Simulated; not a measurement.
The structure below was handed to an optimiser as a first guess. [Cl7Si3]+, multiplicity 1.

```xyz
10

Cl     0.3995    -1.3321     2.4948
Si     0.1416    -0.3960     0.7983
Si     2.0516    -0.0116    -0.6124
Cl     3.6420     0.4581     0.5204
Cl     2.3836    -1.7319    -1.6687
Cl     1.5383     1.5320    -1.8142
Si    -2.1268     0.2343     0.1841
Cl    -2.3094     2.1328     0.7393
Cl    -3.4553    -0.9255     1.1541
Cl    -2.2651     0.0398    -1.7959
```
Charge +1, spin multiplicity 1.

Q: Where does a relaxation with r2SCAN/def2-SVP, unrestricted as run take it?

A: After 33 energy evaluations the energy has fallen by 7.19 kcal/mol and it rearranges, SMILES Cl[Si](Cl)(Cl)[Si@@]1(Cl)[Cl+][Si]1(Cl)Cl. Against the intended bonding: Newly counted as bonds: Si2–Cl8 (3.52 → 2.33 Å). The end point (C1): very flat minimum (lowest mode 13 cm⁻¹; its symmetry is not resolved).

Final geometry:
```xyz
10

Cl     0.2230    -1.5558     2.3287
Si     0.0292    -0.5058     0.6132
Si     1.9630     0.0445    -0.6229
Cl     3.0712     1.2333     0.5887
Cl     2.8713    -1.7072    -1.0823
Cl     1.2508     1.0253    -2.2564
Si    -2.1348    -0.0626    -0.0050
Cl    -0.9727     1.5407     1.1132
Cl    -3.6713    -0.6569     1.1393
Cl    -2.6298     0.6444    -1.8167
```

No other multiplicity that converged ends lower. At the end point <S²> = 0.00. On the way the run lingered on a plateau 2.77 kcal/mol above its end. Bonds are judged by distance (1.2 times the sum of covalent radii, 1.32 for bridging hydrogen, 1.5 where pieces are held stiffly; atoms across a flat four-ring of two O, N, S or halogen bridges, and doubly bridged s-block atoms, are not joined).
